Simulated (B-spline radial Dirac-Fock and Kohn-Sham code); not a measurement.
How the binding energies of Es³⁺ add up

System: Es³⁺, [Rn] 5f8 6d2 (an excited configuration); nuclear rms radius 5.8505 fm (A = 252).

Model: ΔSCF Dirac-Fock with Breit, self-energy and vacuum polarisation, finite nucleus, configuration average. Program: a radial finite-basis atomic code. No correlation. Energies are counted from the vacuum level.

All terms are in eV, carry their sign (relaxation lowers the binding energy) and add up to the binding energy; ⟨r⟩ is the mean radius of the orbital in the initial state.

```csv
subshell,−ε (Koopmans),relaxation,Gaunt,retardation,QED,binding energy,⟨r⟩ (bohr)
K,139510.9,-112.38,-689.47,67.20,-333.71,138442.5,0.012
L1,27048.9,-67.35,-87.39,7.01,-58.03,26843.2,0.050
L2,26129.0,-73.79,-146.26,12.98,-6.79,25915.1,0.040
L3,20574.6,-66.04,-88.69,22.06,-8.07,20433.9,0.052
M1,7109.7,-38.73,-17.91,1.49,-13.60,7040.9,0.131
M2,6689.0,-40.56,-29.65,2.09,-2.01,6618.9,0.123
M3,5373.0,-36.28,-17.43,4.58,-2.24,5321.6,0.143
M4,4722.5,-40.31,-13.14,1.33,0.88,4671.2,0.123
M5,4469.4,-38.97,-9.28,1.45,0.28,4422.9,0.129
N1,1967.3,-18.84,-4.29,0.36,-3.71,1940.8,0.284
N2,1771.9,-19.10,-7.20,0.47,-0.46,1745.6,0.281
N3,1412.1,-16.86,-3.79,1.13,-0.55,1392.0,0.318
N4,1104.3,-17.31,-2.28,0.19,0.27,1085.2,0.312
N5,1039.7,-16.68,-1.33,0.23,0.12,1022.1,0.323
N6,634.0,-17.89,-0.05,-0.11,0.26,616.2,0.307
N7,616.4,-17.54,0.39,-0.10,0.20,599.3,0.312
O1,500.1,-8.04,-0.99,0.07,-0.97,490.2,0.582
O2,417.7,-7.74,-1.64,0.09,-0.09,408.3,0.600
O3,325.7,-6.51,-0.76,0.26,-0.11,318.6,0.676
O4,201.9,-5.76,-0.29,0.01,0.08,195.9,0.740
O5,187.8,-5.42,-0.09,0.02,0.04,182.3,0.766
"O6,7",52.07,-3.38,0.17,-0.03,0.04,48.87,1.035
P1,107.0,-1.83,-0.19,0.01,-0.21,104.8,1.259
P2,78.98,-1.57,-0.28,0.01,-0.02,77.12,1.369
P3,61.41,-1.05,-0.11,0.04,-0.01,60.28,1.584
"P4,5",30.85,-0.36,0.00,0.00,0.01,30.49,2.226
```

For the deepest level, K (1s), the Breit terms make up -0.449 % of the binding energy, QED -0.241 % and orbital relaxation -0.081 %.

Spin-orbit splittings: 2p 5481.2 eV, 3p 1297.2 eV, 3d 248.3 eV, 4p 353.6 eV, 4d 63.14 eV, 4f 16.87 eV, 5p 89.72 eV, 5d 13.63 eV.

Values without a named source are computed, but for edge energies of neutral atoms, which are taken from tables.
